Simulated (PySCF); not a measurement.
Isomers of C2H6OSi. Isolated molecules, 0 K electronic values unless said otherwise. One relaxed conformer stands for each flexible species; it need not be the lowest. Strings in code marks are SMILES. Quantity: electronic energy of isomers of C2H6OSi relative to `C[Si](C)=O`. Level 1: PBE-D3(BJ)/def2-TZVP // B3LYP-D3(BJ)/def2-TZVP (PySCF). Level 2: B3LYP-D3(BJ)/def2-TZVP (PySCF). B3LYP has the VWN-RPA correlation part, as in Gaussian.

```tsv
case	level 1 (kcal/mol)	level 2 (kcal/mol)
`C=[Si](C)O` (C–Si–O–H torsion 0°)	15.2	14.7
`O[SiH]1CC1` (H–O–Si–C torsion 31°)	18.8	20.0
`C[Si@@H]1CO1`	26.2	28.1
`O=CC[SiH3]` (O–C–C–Si torsion 97°)	32.1	31.5
`O/C=C/[SiH3]` (H–O–C–C torsion 0°)	39.4	withheld
`C=[SiH]CO` (C–Si–C–O torsion -4°, Si–C–O–H torsion -49°)	63.0	64.7
```

Problem. Fit level 2 = a + b·x to the 5 complete rows by least squares, with x = level 1 in kcal/mol. Give a, b and the rms residual, and predict the withheld value.

Solution. Means of the 5 rows: x̄ = 31.06, ȳ = 31.8 kcal/mol. Σ(x − x̄)² = 1446.7 and Σ(x − x̄)(y − ȳ) = 1484.4, so b = 1.026 and a = ȳ − b·x̄ = -0.07 kcal/mol. The rms residual is 0.98 kcal/mol. At x = 39.4 the line gives 40.4 kcal/mol. The run for `O/C=C/[SiH3]` (H–O–C–C torsion 0°) gave 39.0 kcal/mol, so the line is off by 1.4 kcal/mol, within twice the rms residual.

Codes: PySCF.
